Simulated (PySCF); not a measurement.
Isomers of C7H8F2, mass 130.059 u with the commonest isotopes. The calculation used CAM-B3LYP/def2-SVPD in PySCF (dipole) on a GFN2-xTB geometry, gas phase. One conformer each, none proved a minimum here; rigid rotors.

Problem. Order these by rotational constant B, largest first.
A. `[CH:1]#[C:2][C@@:3]1([F:4])[CH2:5][CH2:6][C@H:7]1[CH2:8][F:9]` with C6–C7–C8–F9 -74°, C2–C3–C5–C6 107°, C3–C5–C6–C7 12°, C5–C6–C7–C8 -132°, C2–C3–C7–C6 -105°
B. `[CH:1]#[C:2][CH2:3][C:4](=[CH2:5])[CH2:6][CH:7]([F:8])[F:9]` with C2–C3–C4–C5 -88°, C3–C4–C6–C7 -60°, C4–C6–C7–F8 -161°
C. `[CH3:1][C@:2]1([F:3])[CH:4]=[CH:5][C:6]([F:7])=[CH:8][CH2:9]1` with C1–C2–C4–C5 -95°, C4–C5–C6–F7 171°, C6–C8–C9–C2 25°, C1–C2–C9–C8 85°
D. `[CH2:1]=[CH:2][CH2:3]/[CH:4]=[CH:5]\[C:6]([F:7])=[CH:8]\[F:9]` with C1–C2–C3–C4 116°, C2–C3–C4–C5 -115°, C4–C5–C6–F7 0°

Solution. B (1276 MHz), A (1247 MHz), C (1120 MHz), D (748.9 MHz).

Problem. Order these by dipole moment, largest first.
A. `[CH:1]#[C:2][C@@:3]1([F:4])[CH2:5][CH2:6][C@H:7]1[CH2:8][F:9]` with C6–C7–C8–F9 -74°, C2–C3–C5–C6 107°, C3–C5–C6–C7 12°, C5–C6–C7–C8 -132°, C2–C3–C7–C6 -105°
B. `[CH3:1][C@:2]1([F:3])[CH:4]=[CH:5][C:6]([F:7])=[CH:8][CH2:9]1` with C1–C2–C4–C5 -95°, C4–C5–C6–F7 171°, C6–C8–C9–C2 25°, C1–C2–C9–C8 85°
C. `[CH:1]#[C:2][CH2:3][C:4](=[CH2:5])[CH2:6][CH:7]([F:8])[F:9]` with C2–C3–C4–C5 -88°, C3–C4–C6–C7 -60°, C4–C6–C7–F8 -161°
D. `[CH2:1]=[CH:2][CH2:3]/[CH:4]=[CH:5]\[C:6]([F:7])=[CH:8]\[F:9]` with C1–C2–C3–C4 116°, C2–C3–C4–C5 -115°, C4–C5–C6–F7 0°

Solution. D (2.60 D), C (2.33 D), A (2.02 D), B (0.85 D).

Problem. Order these by rotational constant C, largest first.
A. `[CH3:1][C@:2]1([F:3])[CH:4]=[CH:5][C:6]([F:7])=[CH:8][CH2:9]1` with C1–C2–C4–C5 -95°, C4–C5–C6–F7 171°, C6–C8–C9–C2 25°, C1–C2–C9–C8 85°
B. `[CH2:1]=[CH:2][CH2:3]/[CH:4]=[CH:5]\[C:6]([F:7])=[CH:8]\[F:9]` with C1–C2–C3–C4 116°, C2–C3–C4–C5 -115°, C4–C5–C6–F7 0°
C. `[CH:1]#[C:2][CH2:3][C:4](=[CH2:5])[CH2:6][CH:7]([F:8])[F:9]` with C2–C3–C4–C5 -88°, C3–C4–C6–C7 -60°, C4–C6–C7–F8 -161°

Solution. A (1025 MHz), C (927.3 MHz), B (669.4 MHz).

```csv
SMILES,point group,Ia (u·Å²),Ib (u·Å²),Ic (u·Å²),κ,μa (D),μb (D),μc (D)
C=CC/C=C\C(F)=C\F,C1,141.72,674.87,754.92,-0.95,1.00,2.29,0.74
C#CCC(=C)CC(F)F,C1,243.16,396.12,545.00,-0.39,1.72,1.56,0.20
C[C@]1(F)C=CC(F)=CC1,C1,149.56,451.06,492.95,-0.92,0.25,0.23,0.78
C#C[C@@]1(F)CC[C@H]1CF,C1,235.10,405.42,483.86,-0.63,0.88,0.27,1.80
```

Run times: 4 timed runs behind this (TDDFT CAM-B3LYP/def2-SVPD; inputs of 17 atoms) took 87 s to 2.5 min of wall time each, on one thread of various Arm Neoverse and Intel Xeon processors. The hosts were shared with other jobs.
